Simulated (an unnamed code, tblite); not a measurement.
Forces on (Et2In-mu-NHMe)2 (C10H28In2N2) at its PBE-D4/def2-SVP geometry. Charge 0, multiplicity 1.

In the def2 sets In takes a core potential; there is no spin–orbit coupling. The xTB rows come from tblite. Single mean-field runs in def2-TZVP are fitted with def2-universal-jkfit.

GFN2-xTB (tblite), largest force 0.83 eV/Å:

```xyz
42
positions Å, forces eV/Å
In   -0.878   -0.911    1.280    0.079    0.182   -0.233
C    -0.979   -3.090    0.971   -0.117   -0.774    0.049
C    -0.273   -3.542   -0.310    0.246   -0.291   -0.482
C    -1.643    0.547    2.739    0.009    0.628    0.539
C    -3.162    0.541    2.935   -0.521    0.050    0.092
N     1.298   -0.353    0.926    0.266    0.002    0.222
C     1.949    0.480    1.945    0.116    0.250    0.242
In    0.928    0.594   -1.106   -0.100   -0.047    0.165
C     1.747   -0.813   -2.595    0.029   -0.492   -0.628
C     3.038   -1.508   -2.151    0.481   -0.311    0.107
C     1.018    2.768   -0.775    0.100    0.696    0.414
C     0.542    3.625   -1.951   -0.173    0.340   -0.371
N    -1.244    0.009   -0.771   -0.272    0.028   -0.193
C    -2.252    1.073   -0.856   -0.228    0.332    0.032
H    -2.049   -3.388    0.962    0.489    0.085   -0.096
H    -0.533   -3.576    1.865   -0.128    0.147   -0.461
H    -0.314   -4.646   -0.452   -0.055    0.540    0.194
H    -0.723   -3.092   -1.221    0.096   -0.137    0.554
H     0.802   -3.263   -0.323   -0.556   -0.049    0.179
H    -1.119    0.361    3.700   -0.351    0.067   -0.347
H    -1.292    1.541    2.387   -0.281   -0.402    0.152
H    -3.496    1.307    3.671    0.308   -0.372   -0.358
H    -3.706    0.751    1.990    0.426   -0.109    0.427
H    -3.531   -0.438    3.305    0.339    0.451   -0.190
H     1.850   -1.213    0.798   -0.155    0.396    0.155
H     2.984    0.783    1.663   -0.405   -0.207   -0.008
H     1.373    1.417    2.093    0.163   -0.482   -0.179
H     2.013   -0.018    2.939   -0.071    0.066   -0.440
H     0.948   -1.558   -2.798    0.462    0.215    0.071
H     1.905   -0.258   -3.544    0.038   -0.280    0.451
H     2.900   -2.093   -1.215   -0.082    0.364   -0.498
H     3.416   -2.225   -2.914   -0.293    0.414    0.301
H     3.859   -0.786   -1.957   -0.531   -0.246   -0.141
H     2.064    3.020   -0.500   -0.447   -0.018   -0.231
H     0.408    2.966    0.133    0.193    0.005   -0.471
H     0.597    4.715   -1.731    0.035   -0.599    0.006
H     1.148    3.453   -2.865   -0.223   -0.015    0.552
H    -0.513    3.410   -2.224    0.557    0.001    0.253
H    -1.491   -0.738   -1.436   -0.021    0.360    0.232
H    -3.277    0.725   -0.591    0.450   -0.016   -0.114
H    -2.315    1.534   -1.868    0.106   -0.300    0.338
H    -2.000    1.890   -0.148    0.020   -0.474   -0.286
```

r2SCAN-D4/def2-TZVP (unnamed code), largest force 0.58 eV/Å:

```
In 0.081 0.093 -0.133
C -0.207 -0.106 0.331
C 0.193 -0.137 -0.377
C 0.354 0.166 0.107
C -0.450 0.001 0.058
N 0.002 -0.349 -0.226
C 0.230 0.354 0.396
In -0.088 -0.061 0.136
C -0.266 0.032 -0.287
C 0.381 -0.206 0.131
C 0.149 0.000 0.375
C -0.144 0.256 -0.347
N 0.135 -0.365 -0.137
C -0.384 0.424 -0.019
H 0.498 0.115 -0.026
H -0.185 0.199 -0.432
H 0.009 0.502 0.084
H 0.184 -0.195 0.441
H -0.496 -0.111 0.038
H -0.263 0.092 -0.422
H -0.190 -0.428 0.171
H 0.180 -0.346 -0.336
H 0.282 -0.099 0.432
H 0.203 0.447 -0.177
H -0.244 0.444 0.104
H -0.477 -0.166 0.097
H 0.235 -0.456 -0.108
H -0.043 0.193 -0.474
H 0.387 0.318 0.086
H -0.047 -0.277 0.437
H 0.040 0.294 -0.449
H -0.195 0.337 0.336
H -0.411 -0.320 -0.094
H -0.477 -0.090 -0.141
H 0.260 -0.055 -0.422
H -0.016 -0.509 -0.076
H -0.267 0.057 0.443
H 0.497 0.081 0.148
H 0.083 0.398 0.314
H 0.488 0.120 -0.126
H 0.053 -0.247 0.454
H -0.074 -0.403 -0.311
```

PBE0-D4/def2-TZVP (unnamed code), largest force 0.64 eV/Å:

```
In 0.126 0.122 -0.181
C -0.167 -0.060 0.273
C 0.157 -0.126 -0.298
C 0.278 0.101 0.081
C -0.348 0.016 0.057
N 0.108 -0.299 -0.110
C 0.135 0.234 0.248
In -0.126 -0.092 0.184
C -0.213 0.052 -0.216
C 0.298 -0.172 0.090
C 0.128 -0.019 0.276
C -0.109 0.215 -0.259
N 0.004 -0.283 -0.186
C -0.234 0.279 -0.002
H 0.525 0.121 -0.026
H -0.197 0.208 -0.457
H 0.005 0.532 0.092
H 0.195 -0.203 0.460
H -0.526 -0.123 0.038
H -0.284 0.099 -0.446
H -0.203 -0.464 0.181
H 0.188 -0.365 -0.353
H 0.289 -0.102 0.445
H 0.208 0.462 -0.181
H -0.314 0.551 0.115
H -0.510 -0.178 0.103
H 0.259 -0.474 -0.100
H -0.045 0.206 -0.508
H 0.416 0.342 0.094
H -0.047 -0.294 0.459
H 0.040 0.302 -0.463
H -0.206 0.355 0.354
H -0.425 -0.333 -0.098
H -0.507 -0.091 -0.153
H 0.280 -0.062 -0.454
H -0.017 -0.535 -0.082
H -0.276 0.062 0.457
H 0.512 0.084 0.152
H 0.115 0.486 0.399
H 0.520 0.128 -0.132
H 0.058 -0.262 0.484
H -0.092 -0.420 -0.336
```

Wall times with 42 atoms in the input: PBE0-D4/def2-TZVP single point in the unnamed code, 5.5 s on one NVIDIA H100 GPU, with 2 threads; r2SCAN-D4/def2-TZVP single point in the unnamed code, 7 s on one NVIDIA H100 GPU, with 2 threads. They ran on 2 threads of AMD EPYC 7R13, plus one NVIDIA H100 GPU. Each time covers all that its run computed. The hosts and some GPUs were shared, so the times are rough. The unnamed code was a development build.
